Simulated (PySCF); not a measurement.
# Orbital picture of FmH

PW91 at R = 2.077 Å; Fm cc-pVDZ-X2C, H cc-pVDZ-DK; spin-free X2C with a Gaussian nucleus (PySCF 2.14). State: quartet, about 12.1 electrons in the 5f shell (Mulliken), real f orbitals that mix terms. Only the outer orbitals are listed, counted within each symmetry.

```
spin  orbital  occ.  ε (eV)  on Fm (%)           main shells (%)
   α      18σ     1   -3.45         83  50 Fm s, 18 Fm d, 17 H s
   α      11π     0   -1.19        100          86 Fm p, 14 Fm d
   α      11π     0   -1.19        100          86 Fm p, 14 Fm d
   α      19σ     0   -0.96         99          55 Fm p, 43 Fm d
   β      10π     1   -4.06        100                  100 Fm f
   β      10π     1   -4.06        100                  100 Fm f
   β       5δ     1   -3.87        100                  100 Fm f
   β       5δ     1   -3.87        100                  100 Fm f
   β       2φ     0   -3.72        100                  100 Fm f
   β      17σ     0   -3.37        100          84 Fm f, 16 Fm s
   β      18σ     0   -2.52         83  41 Fm s, 16 H s, 16 Fm p
```

Q: Which are the highest filled and the lowest empty level, where do they sit, and how wide is the gap?

A: Highest filled α 18σ at -3.45 eV (in %: 50 Fm s, 18 Fm d, 17 H s); lowest empty β 2φ at -3.72 eV (in %: 100 Fm f); the gap at PW91 is -0.27 eV.

| Property | Result |
| --- | --- |
| bond order (Mayer) | 0.92 |
| ⟨S²⟩ | 3.751 |
| charge on Fm (Mulliken, basis-dependent) | 0.15 |
| charge on Fm (Löwdin, basis-dependent) | 0.15 |
| dipole moment (positive dipole means Fm(−)H(+)) | -2.76 D |

These are scalar-relativistic numbers at best; spin–orbit coupling would shift them, the dissociation energy most. Counting both spins, an empty level lies below a filled one in this solution, because spin and occupation are held. With d or f electrons several states lie close, and the lowest PBE0 determinant need not be the measured ground state.
